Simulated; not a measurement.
The cluster GeC3⁻. Total charge -1; doublet. Geometry PBE-D4/def2-TZVP, that of the neutral singlet; atoms count from 1.

| atom | x (Å) | y (Å) | z (Å) |
| --- | --- | --- | --- |
| Ge1 | -0.423 | 0.869 | -1.361 |
| C2 | 0.344 | -0.717 | 1.124 |
| C3 | 0.060 | 0.555 | 0.515 |
| C4 | 0.019 | -0.707 | -0.278 |

The structure comes from a short search, and lower isomers may exist.

**Question.** Estimate the Mulliken populations from the PBE0/def2-TZVPD orbitals of the program.

**Answer.** 
| atom | charge (e) | spin (α − β) |
| --- | --- | --- |
| Ge1 | -0.38 | 0.95 |
| C2 | -0.80 | 0.27 |
| C3 | 0.09 | -0.11 |
| C4 | 0.09 | -0.11 |
Mulliken values depend strongly on the basis. With diffuse functions, as here, like atoms can get unlike values, and bond orders can come out too low or too high.

**Question.** Where does the spin sit?

**Answer.** Summed by element: Ge 0.95, C 0.05, of 1 unpaired in all. Largest on single atoms: Ge1 0.95, C2 0.27, C3 -0.11.

**Question.** And the Mayer bond orders between heavy atoms (over 0.3)?

**Answer.** Ge1–C2 0.41 (3.05 Å); Ge1–C3 0.47 (1.96 Å); Ge1–C4 0.47 (1.96 Å); C2–C3 0.79 (1.44 Å); C2–C4 0.79 (1.44 Å); C3–C4 1.13 (1.49 Å).
